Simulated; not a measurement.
Results of a calculation; reference values are marked as such.
The lutetium ion Lu5+, configuration [Kr] 4d9 4f13 5s2 5p6 (not the ground configuration).

Code: a radial shooting solver on a logarithmic mesh with Libxc functionals. Model: scalar-relativistic Kohn-Sham, r2SCAN, spin-polarised, spherical densities, finite nucleus; open shells are filled with parallel spins first (spin-orbit coupling, left out, can overturn this in heavy ions); meta-GGA in the generalised Kohn-Sham scheme; Fermi nuclear charge, rms radius 5.37 fm.

Energy parts (eV):
total: -395937.09
kinetic: 432578.15
electron-nucleus: -970754.87
Hartree: 150339.14
exchange-correlation: -8099.51

Orbitals (lengths in bohr, moments of r in powers of bohr; r(90%) holds 90 % of the orbital's charge):
orbital  occ.  eigenvalue (eV)      <r>       <r^4>  r(90%)
1s up       1        -63393.80  0.01932   7.081e-07  0.0351
1s down     1        -63393.79  0.01932   7.081e-07  0.0351
2s up       1        -10883.64  0.08182   0.0001082   0.127
2s down     1        -10882.63  0.08181   0.0001081   0.127
2p up       3        -9582.121  0.07292  0.00008357   0.119
2p down     3        -9581.327  0.07292  0.00008355   0.119
3s up       1        -2536.683   0.2123    0.004010   0.311
3s down     1        -2535.769   0.2123    0.004004   0.311
3p up       3        -2144.225   0.2121    0.004278   0.317
3p down     3        -2143.216   0.2121    0.004271   0.317
3d up       5        -1672.704   0.1924    0.003336   0.299
3d down     5        -1671.467   0.1924    0.003331   0.299
4s up       1        -572.4669   0.4766     0.09522   0.684
4s down     1        -569.1108   0.4768     0.09540   0.684
4p up       3        -442.5687   0.5053      0.1256   0.734
4p down     3        -439.2940   0.5056      0.1260   0.734
4d up       5        -272.2389   0.5420      0.1869   0.812
4d down     4        -269.0775   0.5430      0.1888   0.814
5s up       1        -127.5323    1.118       2.821    1.60
5s down     1        -126.6813    1.123       2.874    1.60
5p up       3         -94.2010    1.270       4.827    1.83
5p down     3         -93.6643    1.276       4.913    1.84
4f up       7         -83.7542   0.6479      0.6200    1.07
4f down     6         -81.1568   0.6547      0.6607    1.09

The highest occupied level is 4f down at -81.157 eV. The spin density at the nucleus is 5.86 e/bohr^3 (1s -0.18, 2s -6.75, 3s -3.17, 4s 4.72, 5s 11.24). Summed over all electrons, <r^2> = 26.85 bohr^2, which gives a Langevin (diamagnetic) susceptibility term of -21.3 x 10^-6 cm^3/mol.

The calculation behind this took 0.37 s of wall time on one thread (processor not recorded).
